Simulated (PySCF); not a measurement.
Cm⁷⁰⁺: ionisation energy

Cm⁷⁰⁺ [Ar] 3d8 (3F) → Cm⁷¹⁺ [Ar] 3d7 (4F), as a difference of total energies. All numbers are calculated (PySCF 2.14, the spin-free X2C one-electron Hamiltonian (Gaussian nucleus), in an even-tempered Gaussian basis (17 s from 23 bohr⁻², ratio 2.5; 13 p from 30 bohr⁻², ratio 2.5; 7 d from 30 bohr⁻², ratio 2.5; 4 f from 110 bohr⁻², ratio 2.7; 3 g from 170 bohr⁻², ratio 2.7)). Correlated levels: outer shells: [Ne] frozen; virtual orbitals above 40 to 60 times the deepest correlated orbital energy dropped. The calculations carry no spin-orbit coupling.

| method | ionisation energy (eV) |
| --- | --- |
| UHF | 8722.0 |
| LDA | 8720.3 |
| PBE | 8720.8 |
| PBE0 | 8721.7 |
| r2SCAN | 8723.9 |
| TPSS | 8718.3 |
| BP86 | 8721.7 |
| MP2 (outer shells) | 8723.5 |
| SCS-MP2 (outer shells) | 8723.5 |

Spin-orbit coupling is strong in these open shells (close to jj coupling). The scalar numbers leave it out and a first-order estimate fails, so it can dominate the gap to the real levels.

Breit and QED terms and the two-electron picture change are absent.

For comparison: 8620 ± 60 eV (theoretical estimate listed by NIST; NIST Atomic Spectra Database, ionization energies).
